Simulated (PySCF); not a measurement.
Isomers of C4H11Bi. Level of theory: PBE0-D3(BJ)/def2-SVP geometry optimisation, gas phase, def2 core potentials past Kr in PySCF 2.14.0. One conformer each; no zero-point energy, no entropy. No frequencies were run at this level. Point groups hold within 0.08 Å.

Question: Order them by energy at this level, lowest first, and give relative energies in kJ/mol.
A. BiH2(tBu), `C[C]([BiH2])(C)C`
B. BiMe2Et (`C[CH2][Bi]([CH3])[CH3]`)

Answer: B (0.0), A (6.0).

Neighbours about 10 kJ/mol apart or less (C[CH2][Bi]([CH3])[CH3] and [H][Bi]([H])[C](C)(C)C) can change places with a better method, another conformer or zero-point energy.

```
                SMILES      E (Eh)  E rel (kJ/mol)  dipole (D)  point group     A, B, C (MHz)
C[CH2][Bi]([CH3])[CH3]  -373.35281             0.0        0.18           C1  3173, 1700, 1579
[H][Bi]([H])[C](C)(C)C  -373.35053             6.0        1.01      near Cs  4308, 1270, 1270
```

Q: As an exercise, what shares would exp(−E/RT) give at 500 K from these electronic energies alone (no entropy, no degeneracies)?

A: RT = 4.157 kJ/mol: C[CH2][Bi]([CH3])[CH3] 80.9 %, [H][Bi]([H])[C](C)(C)C 19.1 %.

Time and hardware: of two timed runs behind this (PBE0-D3(BJ)/def2-SVP geometry optimisation; inputs of 16 atoms), the shorter needed 49 s of wall time and the longer 3.1 min, on one thread of Arm Neoverse V1 or Arm Neoverse V2. The hosts were shared with other jobs.
